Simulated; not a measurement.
Problem. All-electron calculation, scalar-relativistic Kohn-Sham, LDA (Slater exchange, Perdew-Wang correlation), spin-polarised, spherical densities, finite nucleus; open shells are filled with parallel spins first (spin-orbit coupling, left out, can overturn this in heavy ions); Fermi nuclear charge, rms radius of each element as measured or else 0.836 A^(1/3) + 0.57 fm. Program: a radial shooting solver on a logarithmic mesh with Libxc functionals. Each species is in its NIST ground configuration. Rank Os+, Tl+, Hf+, Au+, Pt+, Pb+, W+, Po+, At+, Bi+, Hg+, Ir+, Ta+, Rn+, Re+ by mean radius of the outermost orbital (bohr), largest first.

Solution. Hf+ 3.12, Ta+ 3.00, Pb+ 2.98, W+ 2.89, Re+ 2.79, Bi+ 2.77, Os+ 2.72, Ir+ 2.65, Po+ 2.60, Hg+ 2.49, At+ 2.48, Tl+ 2.38, Rn+ 2.35, Pt+ 1.65, Au+ 1.58.

Run times: 30 timed runs behind this took 0.34 to 0.39 s of wall time each (median 0.36 s), on one thread (processor not recorded).
